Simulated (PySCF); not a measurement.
Species: C2H8AlIO.
Structure used (PBE0-D3(BJ)/def2-SVP), in Å, numbered top down from 1:
```
atom  x, y, z in Å
C1    -1.0683   -0.9016   -0.4824
O2    -0.2275   -0.0732    0.3174
C3    -0.6113    1.2999    0.3379
Al4    1.6873   -0.5183    0.4459
I5     2.4060    0.2057   -1.8873
H6    -2.1040   -0.8180   -0.1219
H7    -0.9997   -0.6018   -1.5398
H8    -0.7115   -1.9322   -0.3643
H9    -0.5176    1.7346   -0.6700
H10    0.0670    1.8141    1.0292
H11   -1.6473    1.3788    0.6991
H12    1.5960   -2.0948    0.6333
H13    2.1354    0.4816    1.5983
```

Method used: PBE0-D3(BJ)/def2-SVP geometry optimisation, gas phase, def2 core potentials past Kr in PySCF.

Which atoms are bound to Al4, and at what distances?

4 atoms: H12 1.590 Å, H13 1.590 Å, O2 1.970 Å, I5 2.546 Å. The nearest atom not counted as bound is H10, at 2.90 Å (others tie with it).

List the angles at Al4.

| angle | degrees | distance of the outer atoms (Å) |
| --- | --- | --- |
| H12–Al4–H13 | 123.7 | 2.80 |
| I5–Al4–H12 | 114.0 | 3.51 |
| I5–Al4–H13 | 113.9 | 3.51 |
| O2–Al4–H13 | 100.3 | 2.74 |
| O2–Al4–H12 | 100.1 | 2.74 |
| O2–Al4–I5 | 98.6 | 3.45 |

What is the shape at Al4?

Distorted tetrahedral: angles from 98.6° to 123.7°; τ4 = (360° − α − β)/141° = 0.87 with α and β the two widest (0 for a square, 1 for a tetrahedron).

What are the other bond lengths?

C1–O2, O2–C3 1.426 Å; C1–H6 and 5 like bonds 1.099 Å.

Give some angles away from the centre.

C1–O2–C3 114.1°, C1–O2–Al4 118.6°.

What are the rotational constants (commonest isotopes, rigid rotor)?

A = 3707, B = 963.7, C = 910.3 MHz: a near-prolate asymmetric top.

Point group: Cs (every atom within 0.08 Å of its image). Charge 0, singlet. Whether it is a minimum is left open (no frequencies).

One conformer stands for the species.

Time and hardware: the PBE0-D3(BJ)/def2-SVP geometry optimisation behind this (13 atoms in its input) took 1.9 min (wall time) on one thread of Arm Neoverse V1, with a peak memory of 0.55 GiB. The host was shared with other jobs.
